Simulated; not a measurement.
The numbers below are computed, except where a source is named.
The meitnerium ion Mt33+, 76 electrons, occupied as [Kr] 4d10 4f14 5s2 5p(1/2: 2, 3/2: 3) 5d(3/2: 4, 5/2: 5) (not the ground configuration). Level of theory: Dirac Kohn-Sham, PBE, spin-unpolarised, spherical densities, finite nucleus; Fermi nuclear charge, rms radius 6.02 fm (estimated from 0.836 A^(1/3) + 0.57 fm) (a radial shooting solver on a logarithmic mesh with Libxc functionals).

Unscreened Slater integrals over Kohn-Sham orbitals (hartree). Large and small components are both included.

integral,value
"F0(5d5/2,5d5/2)",1.5770
"F2(5d5/2,5d5/2)",0.83223
"F4(5d5/2,5d5/2)",0.57685
"F0(5d5/2,5d3/2)",1.6005
"F2(5d5/2,5d3/2)",0.84255
"G2(5d5/2,5d3/2)",0.83682
"G4(5d5/2,5d3/2)",0.58034
"F0(5d5/2,5p3/2)",1.6222
"F2(5d5/2,5p3/2)",0.85742
"G1(5d5/2,5p3/2)",1.0870
"G3(5d5/2,5p3/2)",0.69471
"F0(5d5/2,5p1/2)",1.7112
"G3(5d5/2,5p1/2)",0.61419
"F0(5d3/2,5d3/2)",1.6256
"F2(5d3/2,5d3/2)",0.85638
"F0(5d3/2,5p3/2)",1.6486
"F2(5d3/2,5p3/2)",0.87354
"G1(5d3/2,5p3/2)",1.1070
"G3(5d3/2,5p3/2)",0.70958
"F0(5d3/2,5p1/2)",1.7448
"G1(5d3/2,5p1/2)",1.0430
"F0(5p3/2,5p3/2)",1.6739
"F2(5p3/2,5p3/2)",0.89608
"F0(5p3/2,5p1/2)",1.7752
"G2(5p3/2,5p1/2)",0.82812
"F0(5p1/2,5p1/2)",1.9124

Time and hardware: the run behind this took 0.18 s of wall time on one thread (processor not recorded).
